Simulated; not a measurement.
Excited configurations of Pu: one electron is placed in a higher orbital outside [Rn] 5f6 7s1. The ground configuration is [Rn] 5f6 7s2. All-electron calculation, non-relativistic Kohn-Sham, LDA (Slater exchange, Perdew-Wang correlation), spin-polarised, spherical densities, point nucleus; open shells are filled with parallel spins first (spin-orbit coupling, left out, can overturn this in heavy ions); relativity is left out, which matters for an element this heavy. Program: a radial shooting solver on a logarithmic mesh with Libxc functionals. Excitation = E - E(ground); binding = E(ion) - E, where the ion is the core of charge +1; n* = 1/sqrt(2 binding) in atomic units, and the quantum defect is n - n*.

| outer orbital | excitation (eV) | binding (eV) | n* | quantum defect | eigenvalue (eV) | <r> (bohr) |
|---|---|---|---|---|---|---|
| 6d | 0.036 | 5.182 | 1.620 | 4.380 | -2.158 | 3.398 |
| 6f | 4.236 | 0.982 | 3.721 | 2.279 | -0.442 | 15.49 |
| 7p | 1.456 | 3.762 | 1.902 | 5.098 | -2.059 | 5.844 |
| 7d | 3.589 | 1.629 | 2.890 | 4.110 | -0.795 | 10.57 |
| 7f | 4.519 | 0.699 | 4.412 | 2.588 | -0.391 | 26.29 |

The Delta-SCF ionisation energy is 5.218 eV (NIST Atomic Spectra Database: 6.026 eV, measured). Self-interaction in the functional shifts the binding energies and quantum defects, so they are the method's values and not measured ones. Relativity is left out here, which matters for elements this heavy. Open shells are spherical and high-spin; term and fine-structure splittings are not resolved.

Timing: 7 timed runs behind this took 0.37 to 0.45 s of wall time each (median 0.42 s), on one thread of Intel Xeon Platinum 8259CL. The hosts were shared, so the times are rough.
